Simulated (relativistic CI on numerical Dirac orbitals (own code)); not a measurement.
Computed by Dirac-Coulomb-Breit CI, separate exchange-only KLI orbitals for each configuration, model QED, unscaled Slater integrals (own radial code, finite nucleus).

Configuration list (outside the closed core 1s2): 2s²2p⁶, 2s²2p⁵3s, 2s²2p⁵3p, 2s²2p⁵3d, 2s2p⁶3s, 2s2p⁶3p, 2s2p⁶3d, 2s²2p⁵4s, 2s²2p⁵4p, 2s²2p⁵4d, 2s²2p⁵4f, 2s²2p⁴3s², 2s²2p⁴3s3p, 2s²2p⁵5s, 2s²2p⁴3s3d, 2s²2p⁵5p, 2s²2p⁴3p², 2s²2p⁵5d, 2s²2p⁵5f, 2s²2p⁵5g, 2s2p⁶4s, 2s²2p⁴3p3d, 2s2p⁶4p, 2s2p⁶4d, 2s2p⁵3s², 2s2p⁶4f, 2s²2p⁴3d², 2s2p⁵3s3p, 2s2p⁵3s3d, 2s2p⁵3p², 2s2p⁶5s, 2s2p⁵3p3d, 2s2p⁶5p, 2s2p⁶5d, 2s2p⁶5f, 2s2p⁶5g. Levels of other configurations are missing.

At this charge energies of transitions that change n are usually good to better than 1 %, and those within a shell (Δn = 0) to a few per cent.

Outline of the computed level scheme of Ra LXXIX. Lowest level of each configuration: 2s²2p⁶ ¹S0 at 0.0 eV; 2s²2p⁵3s ³P°2 at 11789.1 eV; 2s²2p⁵3p ³P1 at 11987.9 eV; 2s²2p⁵3d ³P°0 at 13061.5 eV; 2s2p⁶3s ³S1 at 15574.1 eV; 2s2p⁶3p ³P°1 at 15776.2 eV; 2s2p⁶3d ³D1 at 16859.8 eV; 2s²2p⁵4s ³P°2 at 16875.7 eV; 2s²2p⁵4p ³P1 at 16956.7 eV.

Some strong electric-dipole decays among the lowest 45 levels: 2s²2p⁵3d ¹P°1 → 2s²2p⁶ ¹S0 (5.8e+15 s⁻¹); 2s²2p⁵3d ³D°1 → 2s²2p⁶ ¹S0 (3.6e+15 s⁻¹); 2s2p⁶3p ³P°1 → 2s²2p⁶ ¹S0 (1.1e+15 s⁻¹); 2s2p⁶3p ¹P°1 → 2s²2p⁶ ¹S0 (8.5e+14 s⁻¹); 2s²2p⁵3s ¹P°1 → 2s²2p⁶ ¹S0 (3.8e+14 s⁻¹); 2s²2p⁵3d ³P°1 → 2s²2p⁶ ¹S0 (3.1e+14 s⁻¹); 2s²2p⁵4p ³P1 → 2s²2p⁵3s ³P°2 (1.3e+14 s⁻¹); 2s²2p⁵4s ¹P°1 → 2s²2p⁶ ¹S0 (1.3e+14 s⁻¹).

LS names give the leading component of a level, which can be under half, so a name can repeat, a term be missing and a line seem to break the LS rules.

The calculation behind this needed 2.8 s on one thread (processor not recorded).
